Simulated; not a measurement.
Reactions of FH3O3Zr, SMILES `[OH][Zr]([OH])([OH])[F]`.

Computed with an electronic-structure code on PBE0-D4/def2-TZVP structures; ΔE is electronic, products minus reactants. CBS: MP2 limit from def2 TZ/QZ plus the TZ coupled-cluster correction, frozen cores. This one scheme is used for every species. DFT in def2-TZVPP. Elements past krypton have def2 core potentials. For Br, Ga, Hf, I, Na, Se, W, Zr outer-core shells are correlated without core-valence functions, which leaves a few kJ/mol of doubt a bond. Scalar relativity is left out up to krypton. Each species was taken in one conformer, which may not be the lowest.

| reaction | HF/CBS(def2) (eV) | ωB97X-V (eV) | CCSD(T)/CBS(def2) (eV) |
| --- | --- | --- | --- |
| `[OH][Zr]([OH])([OH])[F]` + `[SiH3]C(Br)Br` → `[OH][Zr]([OH])([OH])[Br]` + `FC([SiH3])Br` | 0.19 | 0.39 | 0.46 |
| `[OH][Zr]([OH])([OH])[F]` + `OC(F)CF` → `[OH][Zr]([OH])([F])[F]` + `OC(O)CF` | -0.49 | -0.53 | -0.52 |
| `[OH][Zr]([OH])([OH])[F]` + H₂Se → `[OH][Zr]([OH])([F])[SeH]` + H₂O | 0.32 | 0.31 | 0.19 |
| `[OH][Zr]([OH])([OH])[F]` + `C#[C][Na]` → `C#[C][Zr]([OH])([OH])[F]` + `[OH][Na]` | 1.00 | 0.93 | 0.83 |
| `[OH][Zr]([OH])([OH])[F]` + `[OH][W]([OH])([F])([Cl])([Cl])[Cl]` → `[OH][Zr]([OH])([F])[F]` + `[OH][W]([OH])([OH])([Cl])([Cl])[Cl]` | -0.37 | -0.43 | -0.46 |
| `[OH][Zr]([OH])([OH])[F]` + `[F][Hf]([F])([Cl])[I]` → `[OH][Zr]([OH])([OH])[I]` + `[F][Hf]([F])([F])[Cl]` | -0.17 | -0.15 | -0.13 |
| `[OH][Zr]([OH])([OH])[F]` + `[OH][Hf]([OH])([F])[I]` → `[OH][Zr]([OH])([F])[I]` + `[OH][Hf]([OH])([OH])[F]` | 0.00 | -0.01 | -0.01 |
| `[OH][Zr]([OH])([OH])[F]` + `O=C[SeH]` → `[OH][Zr]([OH])([F])[SeH]` + `O=CO` | -0.32 | -0.20 | -0.16 |
| `[OH][Zr]([OH])([OH])[F]` + `[F][GaH][SeH]` → `[OH][Zr]([OH])([F])[SeH]` + `[OH][GaH][F]` | 0.76 | 0.75 | 0.71 |
| `[OH][Zr]([OH])([OH])[F]` + HI → `[OH][Zr]([OH])([F])[I]` + H₂O | -0.34 | -0.26 | -0.36 |

Largest T1 diagnostic: 0.022, for `[OH][W]([OH])([OH])([Cl])([Cl])[Cl]`.

Wall-clock times of runs on species here (2 to 10 atoms): PBE0-D4/def2-TZVPP single point (26 runs), 0.2 to 9.5 s each on 2 to 4 threads, plus one NVIDIA H100 GPU for 2 of the runs; CCSD(T)/def2-TZVPP single point (26 runs), 0.3 s to 7.9 min each on 2 to 4 threads, plus one NVIDIA H100 GPU for 3 of the runs. They ran on various AMD EPYC, Arm Neoverse and Intel Xeon processors (where recorded). Some hosts and some GPUs were shared, so the times are rough. The program was a development build.
